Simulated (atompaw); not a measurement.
**How hard is this Al PAW (atompaw) potential?**

aluminium, PAW, made with atompaw 4.2.0.5 (PBE, scalar-relativistic). Core [Ne], reference 3s2 3p0.5 (charge +0.5). Waves: 3s (bound): rc 1.65 bohr; 3s channel at 3.3 Ry: rc 2.30 bohr; 3p (bound): rc 2.30 bohr; 3p channel at 0.8 Ry: rc 2.30 bohr; 3d channel at 0.15 Ry: rc 2.30 bohr. Local part: troulliermartins scheme with l = 3 at 0 Ry, radius 2.25 bohr. Core correction: smooth core density matched at 1.50 bohr. Augmentation charge: besselshape compensation charge, radius 1.85 bohr; PAW radius 2.30 bohr; waves and projectors: custom rrkj vanderbiltortho.

The pseudo-atom Hamiltonian at the reference potential is diagonalised in spherical Bessel functions j_l(qr) that vanish at 20 bohr, with q² up to the cutoff. All-electron valence levels (Ry): 3s -0.8154, 3p -0.4190.

Problem. How do the lowest levels (Ry) of each channel move with the cutoff, and are there ghosts?

Solution.

```tsv
cutoff (Ry)	s #1	p #1	p #2	d #1	f #1	f #2	Σ f·Δε (mRy)
8	-0.8033	-0.4186	-0.0696	-0.0662	0.0297	0.1369	24.5
10	-0.8107	-0.4188	-0.0696	-0.0666	0.0297	0.1369	9.5
12	-0.8140	-0.4189	-0.0696	-0.0668	0.0297	0.1369	2.9
15	-0.8151	-0.4190	-0.0696	-0.0669	0.0297	0.1369	0.7
18	-0.8153	-0.4190	-0.0696	-0.0670	0.0297	0.1369	0.3
21	-0.8153	-0.4190	-0.0696	-0.0670	0.0297	0.1369	0.3
400	-0.8154	-0.4190	-0.0696	-0.0670	0.0297	0.1369	0.0
```

Result: no extra level below or beside the all-electron valence levels (s, p, d, f tested); 10 mRy is reached at 10 Ry and 1 mRy at 15 Ry.

Run time: the atompaw run behind this needed 0.93 s of wall time on one thread (processor not recorded).
